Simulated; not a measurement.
Computed with an electronic-structure code on PBE0-D4/def2-TZVP structures; ΔE is electronic, products minus reactants. CCSD(T)/CBS adds triple-zeta CCSD(T) − MP2 to the extrapolated MP2 energy (def2 sets, frozen cores). Functionals use def2-TZVPP. B3LYP here is the variant with VWN-RPA as its local correlation; programs differ in this. HSE06 is defined as in plane-wave codes. def2 core potentials past Kr. For I, In outer-core shells are correlated without core-valence functions, which leaves a few kJ/mol of doubt a bond.

`[CH3][In]([Cl])[I]` + `N#C[SiH2]Cl` → `[CH3][In]([Cl])[C]#N` + `Cl[SiH2]I`  (redistribution)

`[CH3][In]([Cl])[I]`:

```xyz
7

C    -0.577    0.355    0.939
In    0.463   -0.338   -0.788
Cl    0.064   -2.457   -1.673
I     2.290    1.011   -2.155
H     0.149    0.594    1.715
H    -1.131    1.256    0.678
H    -1.258   -0.421    1.283
```

`N#C[SiH2]Cl`:

```xyz
6

N     2.202    0.202    1.051
C     1.162    0.139    0.560
Si   -0.508    0.069   -0.221
Cl   -0.886   -1.859   -0.749
H    -0.477    0.926   -1.421
H    -1.491    0.523    0.780
```

`[CH3][In]([Cl])[C]#N`:

Cartesian coordinates in Å:
```
C -0.399 0.542 -1.353
In -0.231 -0.132 0.651
Cl -2.016 -0.031 2.130
C 1.476 -0.956 1.594
N 2.435 -1.399 2.058
H 0.231 1.421 -1.487
H -1.436 0.796 -1.564
H -0.060 -0.242 -2.029
```

`Cl[SiH2]I`:

```xyz
5

Cl    0.630   -0.918   -1.664
Si   -0.140    0.104   -0.072
I     1.047   -0.455    1.970
H    -1.556   -0.282    0.090
H     0.020    1.551   -0.324
```

| level | ΔE (kJ/mol) | difference from CCSD(T)/CBS |
| --- | --- | --- |
| revPBE-D4 | 59.1 | -3.2 |
| B3LYP-D4 | 66.4 | 4.1 |
| r2SCANh-D4 | 64.6 | 2.3 |
| BLYP | 67.4 | 5.1 |
| PBE0 | 61.6 | -0.7 |
| r2SCAN0 | 64.2 | 1.9 |
| HSE06 | 61.9 | -0.4 |
| BHLYP | 68.4 | 6.1 |
| CAM-B3LYP | 64.0 | 1.7 |
| LC-ωPBE | 54.8 | -7.5 |
| CCSD(T)/def2-SVP | 72.5 | 10.2 |
| MP2/def2-TZVPP | 60.1 | -2.2 |
| CCSD(T)/def2-TZVPP | 58.3 | -4.0 |
| HF/def2-QZVPP | 70.1 | 7.8 |
| SCS-MP2/def2-QZVPP | 62.7 | 0.4 |
| MP2/CBS(def2) | 64.1 | 1.8 |
| CCSD(T)/CBS | 62.3 | 0 |

Largest T1 diagnostic among the species: 0.013.

At CCSD(T), def2-SVP lies +10.2 kJ/mol from the extrapolated value and def2-TZVPP −4.0 kJ/mol. Leaving LDA and LC-ωPBE aside and taking each functional with its dispersion term where it has one, the values, not all of them listed here, spread over 9.5 kJ/mol, from ωB97M-V to BHLYP-D4. In def2-TZVPP, CCSD(T) changes the Hartree–Fock value by −12.1 kJ/mol (the triples alone add −1.1 kJ/mol) and MP2 changes it by −10.2 kJ/mol.

CCSD(T)/CBS has its own doubt, a few kJ/mol and more with outer-core shells, so smaller differences from it don't rank the levels.

Wall times of runs on species here (5 to 8 atoms): revPBE-D4/def2-TZVPP single point (4 runs), 1 to 3.1 s each on 2 to 4 threads; BHLYP-D4/def2-TZVPP single point (4 runs), 1.5 to 6 s each on 2 to 4 threads; CCSD(T)/def2-SVP single point (4 runs), 0.85 to 10 s each on 2 to 4 threads; B97M-V/def2-TZVPP single point (4 runs), 3.5 to 12 s each on 2 to 4 threads; PBE0-D4/def2-TZVP relaxation (4 runs), 9.5 to 33 s each on 2 to 4 threads, plus one NVIDIA H100 GPU for one of the runs; PBE0-D4/def2-TZVP vibrational analysis (4 runs), 22 s to 1.9 min each on 2 to 4 threads, plus one NVIDIA H100 GPU for one of the runs. They ran on AMD EPYC 7R13 or Arm Neoverse V1 (where recorded). Some hosts and some GPUs were shared, and the program was a development build.
